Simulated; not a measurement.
Reactions of C$_{2}$H$_{9}$AlOSi (`C[C](O)([AlH2])[SiH3]`).

Gas-phase electronic energies from the program, PBE0-D4/def2-TZVP geometries. CBS: MP2 limit from def2 TZ/QZ plus the TZ coupled-cluster correction, frozen cores. This one scheme is used for every species, atoms too. For atomizations the MP2-based limit and the directly extrapolated one differ by several kJ/mol either way, and by 10 to 25 for some Ge, Se and Sn compounds, so smaller differences from it don't rank the levels. Functionals use def2-TZVPP. B3LYP here is the variant with VWN-RPA as its local correlation; programs differ in this. No spin–orbit coupling; open shells (•) take unrestricted orbitals. Spin–orbit coupling would lower the free atoms: a little for Al, C, O, Si. Bonds to Se are less sure, by a few kJ/mol each and by 10 to 20 or more in all where they break to atoms, as the def2 sets lack core-valence functions. Scalar relativity is left out up to krypton. Each species was taken in one conformer, which may not be the lowest. Close contacts that the SMILES don't draw, and that count in the energies: H···Al 2.01 Å in `B[C](C)([AlH2])[SiH3]`.

| reaction | CCSD/CBS(def2) (kcal/mol) | MP2/CBS(def2) (kcal/mol) | B3LYP-D4 (kcal/mol) | PBE0-D4 (kcal/mol) |
| --- | --- | --- | --- | --- |
| `C[C](O)([AlH2])[SiH3]` + H₂ → `O[CH]([AlH2])[SiH3]` + CH₄ | -17.4 | -15.1 | -16.9 | -16.5 |
| `C[C](O)([AlH2])[SiH3]` → `C[SiH2][Al]([CH3])[OH]` | -76.0 | -76.7 | -74.0 | -75.1 |
| `C[C](O)([AlH2])[SiH3]` + `NC#C[SiH3]` → `[AlH2][NH]C#C[SiH3]` + `CC(O)[SiH3]` | -32.1 | -31.9 | -31.0 | -29.2 |
| `C[C](O)([AlH2])[SiH3]` → `CO[SiH2][AlH][CH3]` | -36.7 | -34.9 | -36.3 | -36.1 |
| `C[C](O)([AlH2])[SiH3]` + `OCS` → `COCS` + `O[CH]([AlH2])[SiH3]` | 6.9 | 8.1 | 5.1 | 6.2 |
| `C[C](O)([AlH2])[SiH3]` → `[CH2]` (triplet) + `O[CH]([AlH2])[SiH3]` | 101.1 | 107.5 | 102.2 | 103.4 |
| `C[C](O)([AlH2])[SiH3]` + `N=C[SeH]` → `[AlH2]/[N]=C\[SeH]` + `CC(O)[SiH3]` | -28.8 | -29.3 | -30.1 | -27.8 |
| `C[C](O)([AlH2])[SiH3]` → Al• + 2 C• + 9 H• + O• + Si• | 1099.3 | 1120.0 | 1109.8 | 1105.3 |
| `C[C](O)([AlH2])[SiH3]` + CH₄ → `[CH3][AlH2]` + `CC(O)[SiH3]` | -3.8 | -2.5 | -2.1 | -2.3 |
| `C[C](O)([AlH2])[SiH3]` + BH₃ → `B[C](C)([AlH2])[SiH3]` + H₂O | -43.5 | -47.3 | -40.8 | -46.5 |

**Question.** Give the CCSD(T)/CBS values in the same order. (Estimate.)

**Answer.** The calculation gave: -16.1, -75.5, -31.3, -35.7, 7.0, 104.1, -28.3, 1113.0, -2.8, -44.8 kcal/mol.

Largest T1 diagnostic: 0.018, for Al•.

Wall-clock times of runs on species here (2 to 15 atoms): PBE0-D4/def2-TZVPP single point (18 runs), 0.05 to 4.9 s each on 2 to 4 threads; B3LYP-D4/def2-TZVPP single point (18 runs), 0.1 to 8.5 s each on 2 to 4 threads; PBE0-D4/def2-TZVP relaxation (18 runs), 0.15 to 90 s each on 2 to 4 threads; CCSD(T)/def2-TZVPP single point (18 runs), 0.1 s to 17 min each on 2 to 4 threads, plus one NVIDIA H100 GPU for one of the runs; PBE0-D4/def2-TZVP vibrational analysis (15 runs), 0.15 s to 4.7 min each on 2 to 4 threads. They ran on various AMD EPYC, Arm Neoverse and Intel Xeon processors (where recorded). Some hosts and some GPUs were shared with other jobs. The program was a development build.
